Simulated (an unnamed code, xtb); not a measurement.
One start, two levels: HfCl4 (intended: SMILES [Cl][Hf]([Cl])([Cl])[Cl]), positions of Hf1 and Cl5 exchanged.

```xyz
5

Hf     1.6976    -1.3611     0.5584
Cl     0.0804     0.4352    -2.1995
Cl     0.1690     1.9189     1.1498
Cl    -1.9487    -0.9934     0.4918
Cl     0.0017     0.0005    -0.0005
```
Charge 0, spin multiplicity 1.

With GFN2-xTB in xtb 6.7.1 the first stationary point (minimum) lies 264.6 kcal/mol below the start; the intended bonds are there; point group Td.

**Question.** What does B3LYP (VWN5)/def2-TZVP with def2 ECPs, restricted (unnamed code) give from the same start?

**Answer.** The same connectivity: the first stationary point (minimum) lies 380.3 kcal/mol below the start; the intended bonds are there; point group Td.
Bond lengths (Å): Hf1–Cl2 2.337, Hf1–Cl3 2.337, Hf1–Cl4 2.337, Hf1–Cl5 2.337; angles (°): Cl2–Hf1–Cl3 109.5, Cl2–Hf1–Cl4 109.5, Cl2–Hf1–Cl5 109.5, Cl3–Hf1–Cl4 109.5, Cl3–Hf1–Cl5 109.5, Cl4–Hf1–Cl5 109.5. Spin–orbit coupling is left out, which matters for heavy atoms.
Bonds are judged by distance (1.2 times the sum of covalent radii, 1.32 for bridging hydrogen, 1.5 where pieces are held stiffly; atoms across a flat four-ring of two O, N, S or halogen bridges, and doubly bridged s-block atoms, are not joined).
